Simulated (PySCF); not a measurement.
Core binding energy against partial charge

Species: C4H4O4S.
Cartesian coordinates in Å at the PBE0-D3(BJ)/def2-SVP level; atoms count from 1:
```
atom  x, y, z in Å
O1    -2.4357    1.2408    0.3274
S2    -1.7962    0.1302   -0.3484
O3    -2.0201   -0.1893   -1.7358
O4    -2.1491   -1.1992    0.5060
C5    -0.0661    0.2509   -0.1431
C6     0.9408    0.1133   -1.0529
C7     2.1406    0.3401   -0.3158
C8     1.7534    0.5904    0.9696
O9     0.4133    0.5389    1.0813
H10   -2.4856   -0.9057    1.3671
H11    0.8181   -0.1182   -2.1078
H12    3.1605    0.3215   -0.6929
H13    2.3000    0.8168    1.8815
```

Binding energies: delta-SCF UKS SCAN, pcX-2 on the ionised atom, pcseg-1 elsewhere, spin-free X2C (PySCF 2.14.0). Charges: PBE0/pcSseg-1 ground-state density, for the ionised atom.

| atom | environment | O 1s (eV) | Mulliken (e) | IAO (e) | Hirshfeld (e) | ESP (e) |
| --- | --- | --- | --- | --- | --- | --- |
| O1 | sulfonyl oxygen | 538.18 | -0.514 | -0.852 | -0.308 | -0.477 |
| O4 | hydroxyl oxygen | 539.97 | -0.449 | -0.717 | -0.207 | -0.521 |
| O9 | furan-type oxygen | 540.89 | -0.363 | -0.218 | -0.057 | -0.169 |

Question: How well does each charge scheme correlate with the binding energies over these sites?

Answer: Mulliken: r = 0.97, slope 17.5 eV per e; Hirshfeld: r = 0.96, slope 10.4 eV per e; IAO: r = 0.88, slope 3.6 eV per e; ESP: r = 0.68, slope 4.9 eV per e. On 3 points no scheme stands out.

Question: The point-charge model writes a binding energy as kq + V + constant, with V the potential of the other atoms' charges at the site. What does it give with the Mulliken charges?

Answer: V = Σ 14.40 eV Å × q/r over all other atoms: +8.25 eV at O1, +8.80 eV at O4, +3.44 eV at O9. Fitting binding energy − V to q gives k = 51.0 eV per e and leaves an rms residual of 0.93 eV, against 0.29 eV for the fit on q alone. The model has no term for differences in relaxation between sites.

The structure is a single PBE0-D3(BJ)/def2-SVP conformer in the gas phase; no vibrational or solvent corrections.

Time and hardware: of two timed runs behind this (inputs of 13 atoms), the shorter took 25 s of wall time and the longer 2.5 min, on one thread (processor not recorded). Of these: PBE0/pcSseg-1 NMR shielding, 25 s.
